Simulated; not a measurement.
Reactions of `CC(F)=C=C[SiH3]`.

Computed with an electronic-structure code on PBE0-D4/def2-TZVP structures; ΔE is electronic, products minus reactants. CCSD(T)/CBS is the MP2 limit (def2-TZVPP, def2-QZVPP) plus CCSD(T) − MP2 in def2-TZVPP, frozen cores. This one scheme is used for every species, atoms too. Functionals use def2-TZVPP. B3LYP here is the variant with VWN-RPA as its local correlation; programs differ in this. No spin–orbit coupling; open shells (•) take unrestricted orbitals. Spin–orbit coupling would lower the free atoms: a little for C, F, Si. def2 core potentials past Kr. Bonds to Sb are less sure, by a few kJ/mol each and by 10 to 20 or more in all where they break to atoms, as the def2 sets lack core-valence functions. One conformer a species, not always the lowest.

| reaction | PBE0-D4 (kJ/mol) | B3LYP-D4 (kJ/mol) | MP2/CBS(def2) (kJ/mol) |
| --- | --- | --- | --- |
| `CC(F)=C=C[SiH3]` + `BO[SiH2]S` → `BO[SiH2]S[SiH3]` + `C=C=C(C)F` | -58 | -55 | -59 |
| `CC(F)=C=C[SiH3]` + `N[SiH](O)S` → `N[SiH](O)S[SiH3]` + `C=C=C(C)F` | -58 | -55 | -59 |
| `CC(F)=C=C[SiH3]` → `C=C=C(C)F` + `[SiH2]` | 255 | 239 | 265 |
| `CC(F)=C=C[SiH3]` + `OCS` → `OC([SiH3])S` + `C=C=C(C)F` | 26 | 25 | 27 |
| `CC(F)=C=C[SiH3]` → `CC(F)C1=C[SiH2]1` | -3 | 18 | -14 |
| `CC(F)=C=C[SiH3]` → 4 C• + F• + 7 H• + Si• | 5136 | 5113 | 5175 |
| `CC(F)=C=C[SiH3]` + H₂ → `C=C=C(C)F` + SiH₄ | -14 | -15 | -5 |
| `CC(F)=C=C[SiH3]` → `C=C1CC1(F)[SiH3]` | 40 | 57 | 41 |
| `CC(F)=C=C[SiH3]` → `CC1(F)C=C1[SiH3]` | 27 | 46 | 16 |
| `CC(F)=C=C[SiH3]` + `[CH3][SbH2]` → `[SiH3][CH2][SbH2]` + `C=C=C(C)F` | 3 | 4 | 1 |

Task: Give the CCSD(T)/CBS values in the same order. (Best estimate.)

Result: The calculation gave: -56, -57, 243, 25, -2, 5092, -13, 48, 30, 1 kJ/mol.

Largest T1 diagnostic: 0.014, for `[SiH2]`.

Wall-clock times of runs on species here (2 to 13 atoms): CCSD(T)/def2-QZVPP single point (3 runs), 0.15 to 12 s each on 2 threads; B3LYP-D4/def2-TZVPP single point (16 runs), 0.1 to 8 s each on 2 to 4 threads; PBE0-D4/def2-TZVP relaxation (16 runs), 0.15 s to 1.7 min each on 2 to 4 threads; PBE0-D4/def2-TZVP vibrational analysis (11 runs), 0.15 s to 3.2 min each on 2 to 4 threads. They ran on various Arm Neoverse and Intel Xeon processors (where recorded). Some hosts were shared, and the program was a development build.
